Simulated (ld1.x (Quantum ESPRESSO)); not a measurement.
**Pseudopotential generation for Nd (Z = 60): ultrasoft, PBEsol, scalar-relativistic.**

ld1.x (Quantum ESPRESSO) 7.5 input, shortened:

```
&input
   title='Nd', zed=60., rel=1, dft='PBESOL', iswitch=3,
   config='[Xe] 4f3.5 5d0.5 6s2 6p0'
 /
 &inputp
   pseudotype=3, tm=.true., lloc=-2, rcloc=1.70,
   nlcc=.true., rcore=0.80
 /
8
5S  1  0   2.00   0.00  2.15  2.65  0.0
6S  2  0   2.00   0.00  2.15  2.65  0.0
5P  2  1   6.00   0.00  2.35  2.75  0.0
6P  3  1   0.00   0.00  2.35  2.75  0.0
5D  3  2   0.50   0.00  2.25  2.45  0.0
5D  3  2   0.00   1.60  2.25  2.45  0.0
4F  4  3   3.50   0.00  1.20  1.60  0.0
4F  4  3   0.00   0.05  1.20  1.60  0.0
 &test
   configts(1)='4f3.5 5s2 5p6 5d0.5 6s2 6p0'
 /
```

All-electron outer shells of the reference configuration (PBEsol, scalar-relativistic, ld1.x):

```csv
shell,level (eV),outermost node (bohr),outermost maximum (bohr)
4p,-228.87,0.32,0.59
4d,-119.61,0.29,0.62
5s,-42.07,0.72,1.31
5p,-23.37,0.77,1.48
4f,-4.20,–,0.66
6s,-3.72,1.75,3.69
5d,-2.43,0.88,2.16
6p,-1.28,2.10,4.86
```

(1) Is the overlap operator S = 1 + Σ q|β⟩⟨β| positive definite (Bessel basis up to 400 Ry)?

(2) Tests: 4f4 5s2 5p6 5d0 6s2 6p0; 4f4 5s2 5p6 5d0 6s1 6p0; 4f4 5s2 5p6 5d0 6s0 6p0; 4f3 5s2 5p6 5d1 6s2 6p0; 4f3 5s2 5p6 5d1 6s1 6p0; 4f4 5s2 5p6 5d1 6s0 6p0; 4f4 5s1 5p6 5d0 6s2 6p0. Which has the largest error in its energy relative to the reference configuration, and how large is it?

A Bessel basis up to 400 Ry misses an occupied level by 0.64 Ry, so cutoffs and ghosts were not judged. The potential misses its own reference levels by up to 2.0 eV, so it is not fit for use.

Answers

(1) Yes: its lowest eigenvalue is 0.04 (s channel).

(2) 4f4 5s2 5p6 5d0 6s0 6p0, with +2197 meV (all-electron minus pseudo) on +16.10 eV.

Run time: the calculation behind this took 2.4 s of wall time on one thread (processor not recorded).
